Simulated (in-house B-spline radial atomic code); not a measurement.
Ionisation energies along the 70-electron series, configuration [Xe] 4f14 5d2, as differences of self-consistent energies. NIST's values go from ground level to ground level; the uncertainty of those that are theory runs from under 0.1 % in few-electron ions to several per cent in heavy many-electron ones. Computed with a B-spline radial code for spherical atoms: non-relativistic Hartree-Fock, average of the configuration, point nuclei.

This level leaves out relativity, spin-orbit splitting included, which matters for heavy ions.

| ion | configuration after | ionisation energy (eV) | IE/(q+1)² (eV) | -ε less Coulomb ΔSCF (eV) | tabulated value (eV) | tabulated kind | computed minus tabulated (eV) |
| --- | --- | --- | --- | --- | --- | --- | --- |
| U22+ | [Xe] 4f14 5d1 | 551.9 | 1.0433 | 0.59164 | 557 | tabulated theory | -5.1 |
| Np23+ | [Xe] 4f14 5d1 | 591.2 | 1.0263 | 0.59543 | 596 | tabulated theory | -4.8 |
| Pu24+ | [Xe] 4f14 5d1 | 631.5 | 1.0105 | 0.59917 | 637 | tabulated theory | -5.5 |
| Am25+ | [Xe] 4f14 5d1 | 673.1 | 0.99566 | 0.60284 | 680 | tabulated theory | -6.9 |
| Cm26+ | [Xe] 4f14 5d1 | 715.7 | 0.9818 | 0.60645 | 723 | tabulated theory | -7.3 |
| Bk27+ | [Xe] 4f14 5d1 | ? | ? | ? | ? | tabulated theory | ? |
| Cf28+ | [Xe] 4f14 5d1 | ? | ? | ? | ? | tabulated theory | ? |
| Es29+ | [Xe] 4f14 5d1 | 850.5 | 0.94504 | 0.61691 | 861 | tabulated theory | -10.5 |
| Fm30+ | [Xe] 4f14 5d1 | 897.7 | 0.93416 | 0.62028 | 909 | tabulated theory | -11.3 |

Q: Fill in the row of Bk27+.

A: ionisation energy (eV): 759.5; IE/(q+1)² (eV): 0.96879; -ε less Coulomb ΔSCF (eV): 0.61; tabulated value (eV): 768; computed minus tabulated (eV): -8.5.

Q: Fill in the row of Cf28+.

A: ionisation energy (eV): 804.5; IE/(q+1)² (eV): 0.95656; -ε less Coulomb ΔSCF (eV): 0.61349; tabulated value (eV): 814; computed minus tabulated (eV): -9.5.

Cost: 18 timed runs behind this needed 0.07 to 0.26 s of wall time each (median 0.11 s), on one thread (processor not recorded).
